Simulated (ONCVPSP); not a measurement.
Plane-wave convergence, ONCV potential for Si (Z = 14)

ONCVPSP 4.0.1 input, shortened (lines: element, Z, core and valence counts, functional; n l f; lmax; l rc ep ncon nbas qcut; lloc lpopt rc5 dvloc0; l nproj debl; icmod fcfact rcfact), PBE, scalar-relativistic:

```
  Si 14.00    3    2        4      upf
    1    0    2.00
    2    0    2.00
    2    1    6.00
    3    0    2.00
    3    1    2.00
    2
    0    1.60    0.00    4    7    4.90
    1    2.45    0.00    5    8    2.90
    2    2.20    0.45    3    8    4.10
    4    5    1.20    0.00
    0    2    2.60
    1    2    0.40
    2    2    1.10
    2    0.25    0.90
```

**Question.** For each optimised wave give the share of its norm inside rc, the residual kinetic energy above qcut (Ha) and the cutoffs (Ha) for errors of 10, 1, 0.1 and 0.01 mHa per electron.

**Answer.**

```csv
wave,norm inside rc,residual KE,10 mHa,1 mHa,0.1 mHa,0.01 mHa
3s,0.265,2.3e-05,5.3,8.2,10.3,29.6
s projector 2,0.108,2.2e-03,7.6,32.4,64.5,75.8
3p,0.455,1.3e-04,2.1,3.1,5.8,26.6
p projector 2,0.181,1.2e-04,2.1,3.2,4.4,13.8
d projector 1,0.196,4.8e-04,5.0,7.6,25.0,65.2
d projector 2,0.182,9.2e-03,8.3,15.3,46.0,67.5
```

The occupied waves need 8.2 Ha and 10 Ha for 1 and 0.1 mHa. The cutoffs count occupied waves only; projector 2 of the s channel, the hardest unoccupied one, needs 32 Ha at the loose tolerance. Note: no bound ghost flagged; GHOST(+) flagged for s at 132.2 eV.

The ONCVPSP run behind this needed 3.7 s on one thread (processor not recorded).
